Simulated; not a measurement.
Values are calculated unless marked as measured or tabulated.
Level of theory: scalar-relativistic Kohn-Sham, LDA (Slater exchange, Perdew-Wang correlation), spin-unpolarised, spherical densities, finite nucleus; Fermi nuclear charge, rms radius of each element as measured or else 0.836 A^(1/3) + 0.57 fm (a radial shooting solver on a logarithmic mesh with Libxc functionals). Response by self-consistent Sternheimer equations with the Hartree and adiabatic LDA kernel, the relativistic mass of each level held fixed and spin-orbit coupling left out. For heavy and open-shell atoms this level of theory can miss by tens of per cent. Rank Ni+, Cs3+, Pa, Nb, Tm3+, Cf (NIST ground configurations) by static dipole polarisability, largest first.

Answer. Pa 156.9, Cf 117.6, Nb 97.62, Ni+ 9.222, Cs3+ 8.862, Tm3+ 4.842 bohr^3.

Timing: 6 timed runs behind this took 0.41 to 1.4 s of wall time each (median 0.75 s), on one thread (processor not recorded).
